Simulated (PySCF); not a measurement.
Isomers of CH6N2SeSi2. Method: PBE0-D3(BJ)/def2-SVP geometry optimisation, gas phase (PySCF). One conformer each; no zero-point energy, no entropy. No frequencies were run at this level. Point groups hold within 0.08 Å.

Question: Order them by energy at this level, lowest first, and give relative energies in kJ/mol.
A. `[N:1]#[C:2][Se:3][Si@@H:4]([NH2:5])[SiH3:6]` with C2–Se3–Si4–N5 -59°, Se3–Si4–N5–H 75° and -66°
B. `[N:1]#[C:2][Si@@H:3]([NH2:4])[Se:5][SiH3:6]` with C2–Si3–N4–H -86° and 66°, C2–Si3–Se5–Si6 30°

Answer: B (0.0), A (111.5).

As drawn, the lower has an Si–C bond, which the higher lacks; the higher has an Si–Si bond, which the lower lacks.

```json
{"SMILES": "N#C[Si@@H](N)[Se][SiH3]", "E (Eh)": "-3130.54446", "E rel (kJ/mol)": "0.0", "dipole (D)": "2.59", "point group": "C1", "A, B, C (MHz)": "1788, 1302, 799.6"}
{"SMILES": "N#C[Se][Si@@H](N)[SiH3]", "E (Eh)": "-3130.50199", "E rel (kJ/mol)": "111.5", "dipole (D)": "3.68", "point group": "C1", "A, B, C (MHz)": "1803, 1007, 925.6"}
```

Of two timed runs behind this (PBE0-D3(BJ)/def2-SVP geometry optimisation; inputs of 12 atoms), the shorter needed 3.1 min of wall time and the longer 3.5 min, on one thread of Arm Neoverse N1 or Arm Neoverse V2. The hosts were shared with other jobs.
